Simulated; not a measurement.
All-electron atom: Np+ in [Rn] 5f4 6d1 7s1.

Method: Dirac Kohn-Sham, Slater X-alpha with alpha = 0.559, spin-unpolarised, spherical densities, point nucleus; open shells are shared between the two j in proportion to 2j + 1; computed with a radial shooting solver on a logarithmic mesh with Libxc functionals.

Energy parts (Ry):
| part | energy |
|---|---|
| total | -57560.1596 |
| kinetic | 71073.2851 |
| electron-nucleus | -149218.1957 |
| Hartree | 21360.3374 |
| exchange | -775.5864 |

Orbitals (lengths in bohr, moments of r in powers of bohr; r(90%) holds 90 % of the orbital's charge):
| orbital | occ. | eigenvalue (Ry) | <r^2> | <1/r> | r(90%) |
|---|---|---|---|---|---|
| 1s1/2 | 2 | -8722.633 | 0.0002540 | 125.4 | 0.0249 |
| 2s1/2 | 2 | -1634.094 | 0.003739 | 31.72 | 0.0881 |
| 2p1/2 | 2 | -1575.593 | 0.002573 | 31.60 | 0.0763 |
| 2p3/2 | 4 | -1279.832 | 0.003738 | 23.05 | 0.0900 |
| 3s1/2 | 2 | -413.5351 | 0.02423 | 11.51 | 0.214 |
| 3p1/2 | 2 | -387.0849 | 0.02176 | 11.40 | 0.206 |
| 3p3/2 | 4 | -318.8272 | 0.02789 | 9.139 | 0.232 |
| 3d3/2 | 4 | -277.2410 | 0.02090 | 9.044 | 0.208 |
| 3d5/2 | 6 | -263.4929 | 0.02253 | 8.594 | 0.215 |
| 4s1/2 | 2 | -105.9275 | 0.1123 | 4.933 | 0.452 |
| 4p1/2 | 2 | -94.03248 | 0.1120 | 4.818 | 0.455 |
| 4p3/2 | 4 | -76.15066 | 0.1396 | 4.035 | 0.506 |
| 4d3/2 | 4 | -57.30232 | 0.1387 | 3.857 | 0.514 |
| 4d5/2 | 6 | -54.03458 | 0.1475 | 3.698 | 0.530 |
| 4f5/2 | 6 | -29.25300 | 0.1407 | 3.434 | 0.537 |
| 4f7/2 | 8 | -28.39713 | 0.1449 | 3.375 | 0.545 |
| 5s1/2 | 2 | -23.87936 | 0.4799 | 2.197 | 0.925 |
| 5p1/2 | 2 | -19.23166 | 0.5211 | 2.083 | 0.970 |
| 5p3/2 | 4 | -14.92509 | 0.6509 | 1.791 | 1.08 |
| 5d3/2 | 4 | -8.15804 | 0.8244 | 1.567 | 1.24 |
| 5d5/2 | 6 | -7.52187 | 0.8806 | 1.507 | 1.28 |
| 6s1/2 | 2 | -3.90063 | 2.341 | 0.9230 | 2.06 |
| 6p1/2 | 2 | -2.55821 | 2.963 | 0.8144 | 2.34 |
| 6p3/2 | 4 | -1.86308 | 3.962 | 0.6896 | 2.72 |
| 7s1/2 | 1 | -0.60472 | 16.43 | 0.3280 | 5.54 |
| 5f5/2 | 1.71429 | -0.57752 | 2.617 | 0.9456 | 2.37 |
| 5f7/2 | 2.28571 | -0.51083 | 2.851 | 0.9153 | 2.48 |
| 6d3/2 | 0.4 | -0.48510 | 10.64 | 0.4274 | 4.67 |
| 6d5/2 | 0.6 | -0.44550 | 11.91 | 0.4027 | 4.95 |

The highest occupied level is 6d5/2 at -6.061 eV. For comparison, the ionisation energy in NIST's Atomic Spectra Database is 11.5 eV (semi-empirical). In exact Kohn-Sham theory the highest level is minus the ionisation energy, but local and semilocal functionals leave it too shallow, through self-interaction and a potential that decays too fast; potentials with the right tail come closer. The density falls to 0.001 e/bohr^3 at r = 4.87 bohr. Summed over all electrons, <r^2> = 83.38 bohr^2, which gives a Langevin (diamagnetic) susceptibility term of -66 x 10^-6 cm^3/mol.

Beside tabulated values, note that spin-unpolarised runs miss the spin-polarisation part of the exchange energy of open shells.

The run behind this needed 0.27 s of wall time on one thread (processor not recorded).
